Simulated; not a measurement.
The gradient vanishes at this geometry of SnBr2 (point group C2v).

```xyz
3

Sn    -0.0098     0.0205     1.0840
Br     0.9939     1.6404    -0.5646
Br    -0.9840    -1.6609    -0.5195
```
Charge 0, spin multiplicity 1.

Q: Is this stationary point a minimum or a saddle point for PBE0/def2-TZVP with def2 ECPs, unrestricted as run? Give the evidence from the Hessian.

A: Minimum. Vibrational wavenumbers (cm⁻¹): 78, 238, 246. No other multiplicity that converged ends lower. At this point <S²> = 0.00. Spin–orbit coupling is left out, which matters for heavy atoms.
